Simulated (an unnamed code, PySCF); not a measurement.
PySCF was given this input:
```python
from pyscf import gto, scf, mp

mol = gto.Mole()
mol.atom = '''
    C    -1.80130501    1.80164007   -0.21755686
    C    -0.37807909    1.45575164   -0.61154771
    N     0.17188018    0.25369209   -0.08105402
    C    -0.46969837   -0.49782927    0.93582021
    C    -1.17405420   -1.75169144    0.37252662
    C     1.36671176   -0.24045159   -0.68704506
    C     2.36503637   -0.89364577    0.26457200
    H    -1.88986674    2.05490821    0.83671901
    H    -2.11004005    2.67593324   -0.78474123
    H    -2.49009737    0.99254479   -0.44616199
    H    -0.29958589    1.41507651   -1.70811778
    H     0.28091422    2.28943310   -0.31260215
    H     0.27604111   -0.83450141    1.66167980
    H    -1.20779993    0.12177877    1.44268188
    H    -0.45562756   -2.43376419   -0.07230423
    H    -1.91117249   -1.47416436   -0.37547853
    H    -1.67932295   -2.26079944    1.18732880
    H     1.08945335   -0.99206157   -1.44513313
    H     1.84863727    0.58095424   -1.22485663
    H     2.01253166   -1.84303755    0.65607984
    H     3.28531844   -1.08488057   -0.28018911
    H     2.59578693   -0.22590631    1.09185867
'''
mol.basis = 'sto-3g'
mol.charge = 1
mol.spin = 1
mol.verbose = 3
mol.build()

mf = scf.UHF(mol)
mf.kernel()

pt = mp.MP2(mf, frozen=7)
pt.kernel()
print('E(MP2) = %.10f' % pt.e_tot)
```

Convert this to an input for the unnamed code.

This is not unique; one that fits is 
Unnamed-code input:
```yaml
crystal:
  periodic: [false, false, false]
  atoms:
    - {symbol: C, position_ang: [-1.80130501, 1.80164007, -0.21755686]}
    - {symbol: C, position_ang: [-0.37807909, 1.45575164, -0.61154771]}
    - {symbol: N, position_ang: [0.17188018, 0.25369209, -0.08105402]}
    - {symbol: C, position_ang: [-0.46969837, -0.49782927, 0.93582021]}
    - {symbol: C, position_ang: [-1.17405420, -1.75169144, 0.37252662]}
    - {symbol: C, position_ang: [1.36671176, -0.24045159, -0.68704506]}
    - {symbol: C, position_ang: [2.36503637, -0.89364577, 0.26457200]}
    - {symbol: H, position_ang: [-1.88986674, 2.05490821, 0.83671901]}
    - {symbol: H, position_ang: [-2.11004005, 2.67593324, -0.78474123]}
    - {symbol: H, position_ang: [-2.49009737, 0.99254479, -0.44616199]}
    - {symbol: H, position_ang: [-0.29958589, 1.41507651, -1.70811778]}
    - {symbol: H, position_ang: [0.28091422, 2.28943310, -0.31260215]}
    - {symbol: H, position_ang: [0.27604111, -0.83450141, 1.66167980]}
    - {symbol: H, position_ang: [-1.20779993, 0.12177877, 1.44268188]}
    - {symbol: H, position_ang: [-0.45562756, -2.43376419, -0.07230423]}
    - {symbol: H, position_ang: [-1.91117249, -1.47416436, -0.37547853]}
    - {symbol: H, position_ang: [-1.67932295, -2.26079944, 1.18732880]}
    - {symbol: H, position_ang: [1.08945335, -0.99206157, -1.44513313]}
    - {symbol: H, position_ang: [1.84863727, 0.58095424, -1.22485663]}
    - {symbol: H, position_ang: [2.01253166, -1.84303755, 0.65607984]}
    - {symbol: H, position_ang: [3.28531844, -1.08488057, -0.28018911]}
    - {symbol: H, position_ang: [2.59578693, -0.22590631, 1.09185867]}
basis:
  gaussian:
    orbitals: STO-3G
total_charge: 1
magnetization: {spin_polarized: true, initial_magnetization: 1}
correlation: {method: mp2, electrons: outside_noble_gas}
accuracy: high
```

Both were run: PySCF gave -287.102378 Eh and the unnamed code -287.102378 Eh, 0.000 mEh apart.
